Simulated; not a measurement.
The numbers below are computed, except where a source is named.
Ba+, configuration [Xe] 6s1. Level of theory: Dirac Kohn-Sham, PBE, spin-unpolarised, spherical densities, finite nucleus; Fermi nuclear charge, rms radius 4.8378 fm (a radial shooting solver on a logarithmic mesh with Libxc functionals).

Spin-orbit splittings of the eigenvalues, e(l+1/2) - e(l-1/2), with zeta = 2 splitting/(2l+1) and mean radii in bohr:

shell,occ.,splitting (eV),zeta (eV),<r> j=l-1/2,<r> j=l+1/2
2p,6,381.7,254.5,0.09193,0.09793
3p,6,73.79,49.19,0.2815,0.2934
3d,10,15.73,6.291,0.2644,0.2681
4p,6,15.38,10.25,0.6969,0.7241
4d,10,2.614,1.046,0.7946,0.8046
5p,6,2.086,1.391,1.856,1.938

Run time: the calculation behind this took 0.17 s of wall time on one thread (processor not recorded).
